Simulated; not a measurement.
Consider the isomerisation: `OC(O)C[SiH3]` → `COC[SiH2]O`.

Calculated with an electronic-structure code (gas phase, PBE0-D4/def2-TZVP geometries, no zero-point term in ΔE). CCSD(T)/CBS adds triple-zeta CCSD(T) − MP2 to the extrapolated MP2 energy (def2 sets, frozen cores). Functionals use def2-TZVPP. B3LYP here is the variant with VWN-RPA as its local correlation; programs differ in this. HSE06 is defined as in plane-wave codes. Each species was taken in one conformer, which may not be the lowest.

`OC(O)C[SiH3]`:

```xyz
13

O     0.628    0.556    1.723
C     1.079    0.262    0.433
O     1.298   -1.116    0.267
C     0.102    0.681   -0.649
Si   -1.464   -0.370   -0.696
H    -0.243    0.156    1.830
H     2.022    0.814    0.345
H     1.895   -1.404    0.964
H    -0.165    1.730   -0.494
H     0.588    0.610   -1.627
H    -2.527    0.374   -1.424
H    -1.961   -0.614    0.690
H    -1.253   -1.678   -1.361
```

`COC[SiH2]O`:

Cartesian coordinates in Å:
```
C 1.277 0.090 1.242
O -0.063 0.499 1.152
C -0.408 0.970 -0.145
Si -0.736 -0.487 -1.317
O -1.502 -1.633 -0.417
H 1.508 -0.732 0.550
H 1.961 0.921 1.026
H 1.445 -0.252 2.263
H -1.336 1.538 -0.025
H 0.349 1.673 -0.523
H 0.523 -1.034 -1.897
H -1.612 -0.061 -2.439
H -1.406 -1.492 0.529
```

```tsv
level	ΔE (kJ/mol)	difference from CCSD(T)/CBS
LDA (SPW92)	-41.3	17.7
revPBE-D4	-52.3	6.7
BLYP-D4	-66.1	-7.1
r2SCAN-D4	-58.0	1.0
B97M-V	-60.0	-1.0
PBE0-D4	-51.8	7.2
B3LYP-D4	-65.3	-6.3
r2SCAN0-D4	-56.7	2.3
HSE06-D4	-51.9	7.1
BHLYP-D4	-66.2	-7.2
ωB97X-V	-56.6	2.4
ωB97M-V	-57.1	1.9
B2PLYP	-64.6	-5.6
PBE-QIDH	-54.1	4.9
revPBE	-55.5	3.5
BLYP	-67.7	-8.7
r2SCAN	-58.0	1.0
PBE0	-52.2	6.8
B3LYP	-66.2	-7.2
r2SCANh	-57.5	1.5
r2SCAN0	-56.7	2.3
HSE06	-52.2	6.8
BHLYP	-66.7	-7.7
CAM-B3LYP	-63.8	-4.8
LC-ωPBE	-53.7	5.3
RPA@PBE/def2-TZVPP	-57.6	1.4
HF/def2-SVP	-43.7	15.3
MP2/def2-SVP	-32.2	26.8
CCSD/def2-SVP	-32.5	26.5
CCSD(T)/def2-SVP	-30.4	28.6
HF/def2-TZVPP	-69.1	-10.1
MP2/def2-TZVPP	-58.9	0.1
CCSD/def2-TZVPP	-58.5	0.5
CCSD(T)/def2-TZVPP	-56.5	2.5
HF/def2-QZVPP	-70.8	-11.8
MP2/def2-QZVPP	-60.9	-1.9
SCS-MP2/def2-QZVPP	-64.6	-5.6
HF/CBS(def2)	-71.1	-12.1
MP2/CBS(def2)	-61.3	-2.3
CCSD/CBS(def2)	-61.0	-2.0
CCSD(T)/CBS	-59.0	0
```

What do rigid-rotor, harmonic-oscillator terms from PBE0-D4/def2-TZVP frequencies (298.15 K, 1 bar) make of the CCSD(T)/CBS value? (An estimate is asked.)

The calculation gave: ΔZPE = +2.4 kJ/mol, ΔH = -55.3 kJ/mol, ΔS = 17 J/(mol·K), ΔG = -60.3 kJ/mol. Modes under 50 cm⁻¹ make the entropy rough.

Largest T1 diagnostic among the species: 0.011.

At CCSD(T), def2-SVP lies +28.6 kJ/mol from the extrapolated value and def2-TZVPP +2.5 kJ/mol. Leaving LDA and LC-ωPBE aside and taking each functional with its dispersion term where it has one, the values spread over 14.4 kJ/mol, from BHLYP-D4 to PBE0-D4. LDA lies +11.1 kJ/mol from PBE without D4.

CCSD(T)/CBS has its own doubt, a few kJ/mol and more with outer-core shells, so smaller differences from it don't rank the levels.

Wall times of runs on species here (13 atoms): BLYP-D4/def2-TZVPP single point (2 runs), 2.1 to 2.6 s each; PBE-D4/def2-TZVPP single point (2 runs), 2.5 to 3.7 s each; r2SCAN0-D4/def2-TZVPP single point (2 runs), 4.6 to 6.5 s each; wB97X-V/def2-TZVPP single point (2 runs), 8 to 12 s each; PBE0-D4/def2-TZVP relaxation (2 runs), 31 to 35 s each; CCSD(T)/def2-TZVPP single point (2 runs), 3.3 to 4.7 min each. They ran on 4 threads of Arm Neoverse V1 or Arm Neoverse V2 (where recorded). Some hosts were shared, and the program was a development build.
